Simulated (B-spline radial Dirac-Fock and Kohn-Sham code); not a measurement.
# Hs 6d3/2: cross section and angular parameters

System: the Hs atom in the configuration [Rn] 5f14 6d6 7s2 (predicted ground configuration); threshold 9.42 eV (orbital energy of the model). Model: Dirac-Hartree-Slater photoionisation with a Latter tail; cross sections with all multipoles, angular parameters from the dipole term and its interference with E2. Program: an atomic code on a B-spline grid.

| hν (eV) | σ (kb) | β | γ | δ |
| --- | --- | --- | --- | --- |
| 70.5 | 1050 | 1.097 | 0.093 | 0.019 |
| 88.8 | 484 | 1.347 | 0.088 | 0.004 |
| 100 | 320 | 1.483 | 0.035 | -0.003 |
| 105 | 269 | 1.539 | 0.008 | -0.003 |
| 116 | 188 | 1.649 | -0.034 | 0.001 |
| 126 | 139 | 1.733 | -0.038 | 0.007 |
| 146 | 80.5 | 1.842 | 0.052 | 0.016 |
| 149 | 74.6 | 1.850 | 0.074 | 0.016 |
| 150 | 72.7 | 1.852 | 0.082 | 0.016 |
| 188 | ? | ? | ? | ? |
| 300 | 9.35 | -0.302 | 0.276 | -0.036 |
| 319 | 8.79 | -0.518 | 0.164 | -0.017 |
| 383 | 8.00 | -0.795 | -0.072 | 0.044 |
| 390 | 7.96 | -0.798 | -0.084 | 0.050 |
| 414 | 7.84 | -0.784 | -0.111 | 0.065 |
| 436 | 7.75 | -0.749 | -0.119 | 0.076 |
| 800 | 6.02 | 0.072 | 0.175 | 0.070 |
| 804 | 6.00 | 0.079 | 0.178 | 0.070 |
| 1000 | 4.99 | 0.345 | 0.244 | 0.044 |
| 1220 | 4.06 | 0.553 | 0.250 | 0.022 |
| 1253.6 | 3.93 | 0.579 | 0.246 | 0.019 |
| 2510 | 1.43 | 1.090 | 0.021 | -0.002 |
| 4000 | 0.597 | 1.300 | -0.035 | 0.023 |
| 4700 | 0.427 | 1.352 | 0.005 | 0.036 |
| 6000 | 0.248 | 1.412 | 0.140 | 0.057 |
| 6900 | 0.179 | 1.437 | 0.258 | 0.069 |
| 7710 | 0.137 | 1.452 | 0.372 | 0.079 |
| 7820 | 0.132 | 1.454 | 0.388 | 0.081 |
| 8047.8 | 0.123 | 1.457 | 0.421 | 0.083 |
| 10800 | 0.0577 | 1.476 | 0.825 | 0.111 |

Task: Give the values at 188 eV.

Result: σ = 31.1 kb, β = 1.715, γ = 0.411, δ = -0.008.

Values without a named source are computed, but for edge energies of neutral atoms, which are taken from tables.
